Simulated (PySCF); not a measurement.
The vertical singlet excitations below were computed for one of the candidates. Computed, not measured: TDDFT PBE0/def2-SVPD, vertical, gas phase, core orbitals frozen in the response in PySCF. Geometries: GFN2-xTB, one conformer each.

```csv
state,λ (nm),f
S1,209.4,0.0082
S2,206.1,0.051
S3,203.5,0.020
S4,200.1,0.0047
S5,199.1,0.015
S6,178.9,0.025
S7,172.3,0.208
S8,170.4,0.102
```

Question: Which structure fits?
A. `C=NC(=C)O[SiH2]NC`
B. `C=CO[Si@@H](Cl)C#CC`
C. `C=CCC(=C)CO`

Answer: B. Its S1 lies at 5.92 eV; the nearest of the others has S1 at 6.20 eV. S1 is HOMO-2→LUMO (34%), HOMO-1→LUMO+1 (23%), HOMO→LUMO (22%). Löwdin shares by element: HOMO carbon 65% or more, oxygen 21%; LUMO carbon 34% or more, silicon 18%, chlorine 14% (atoms not listed hold the other 34%). At the same level the other candidates give, for their lowest levels:
- `C=CCC(=C)CO`: 200 nm (f 0.114); 189 nm (f 0.136); 187 nm (f 0.019); 177 nm (f 0.045); 170 nm (f 0.034); T1 4.32 eV; HOMO -7.46, LUMO -0.33 eV
- `C=NC(=C)O[SiH2]NC`: 303 nm (f 0.054); 279 nm (f 0.024); 246 nm (f 0.018); 219 nm (f 0.001); 205 nm (f 0.008); T1 3.02 eV; HOMO -6.50, LUMO -1.29 eV

Shape of the structure used: `[CH2:1]=[CH:2][O:3][Si@@H:4]([Cl:5])[C:6]#[C:7][CH3:8]`: C1–C2–O3–Si4 2°, C2–O3–Si4–Cl5 63°.
Triplets come from the Tamm–Dancoff approximation.

Time and hardware: 3 timed runs behind this (TDDFT PBE0/def2-SVPD; inputs of 15 to 18 atoms) needed 32 to 55 s of wall time each, on one thread of various AMD EPYC, Arm Neoverse and Intel Xeon processors. The hosts were shared, so the times are rough.
